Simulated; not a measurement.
Results of a calculation; reference values are marked as such.
The mendelevium ion Md3+, 98 electrons, occupied as [Xe] 4f14 5d10 5f12 6s1 6p6 6d1 (not the ground configuration).

Level of theory: scalar-relativistic Kohn-Sham, revPBE, spin-unpolarised, spherical densities, finite nucleus; Fermi nuclear charge, rms radius 5.89 fm (estimated from 0.836 A^(1/3) + 0.57 fm) (a radial shooting solver on a logarithmic mesh with Libxc functionals).

Energy parts (Ry):
part                        energy
total                  -71209.6038
kinetic                 87492.3513
electron-nucleus      -183489.9836
Hartree                 25908.5985
exchange-correlation    -1120.5700

Orbitals (lengths in bohr, moments of r in powers of bohr; r(max) is where P^2 peaks):
| orbital | occ. | eigenvalue (Ry) | r(max) | <r^2> | <1/r> |
|---|---|---|---|---|---|
| 1s | 2 | -10749.11 | 0.006775 | 0.0001987 | 146.7 |
| 2s | 2 | -2087.849 | 0.04154 | 0.002930 | 34.66 |
| 2p | 6 | -1670.840 | 0.03660 | 0.002774 | 27.27 |
| 3s | 2 | -544.2338 | 0.1184 | 0.01882 | 12.64 |
| 3p | 6 | -430.8730 | 0.1237 | 0.02105 | 10.60 |
| 3d | 10 | -346.3594 | 0.1016 | 0.01770 | 9.712 |
| 4s | 2 | -147.6888 | 0.2626 | 0.08518 | 5.542 |
| 4p | 6 | -110.8052 | 0.2854 | 0.1023 | 4.740 |
| 4d | 10 | -78.59350 | 0.2879 | 0.1105 | 4.273 |
| 4f | 14 | -46.22805 | 0.2458 | 0.1040 | 3.933 |
| 5s | 2 | -36.00479 | 0.5332 | 0.3455 | 2.571 |
| 5p | 6 | -24.14207 | 0.5982 | 0.4477 | 2.177 |
| 5d | 10 | -13.05031 | 0.6656 | 0.6003 | 1.833 |
| 5f | 12 | -2.93334 | 0.7968 | 1.233 | 1.302 |
| 6s | 1 | -7.00781 | 1.110 | 1.626 | 1.103 |
| 6p | 6 | -4.17606 | 1.344 | 2.537 | 0.8590 |
| 6d | 1 | -1.85349 | 1.853 | 5.591 | 0.5692 |

The highest occupied level is 6d at -25.218 eV. Summed over all electrons, <r^2> = 50.32 bohr^2, which gives a Langevin (diamagnetic) susceptibility term of -39.9 x 10^-6 cm^3/mol. The electron density at the nucleus is 1.497e+07 e/bohr^3 (large components only).

Time and hardware: the run behind this needed 0.24 s of wall time on one thread (processor not recorded).
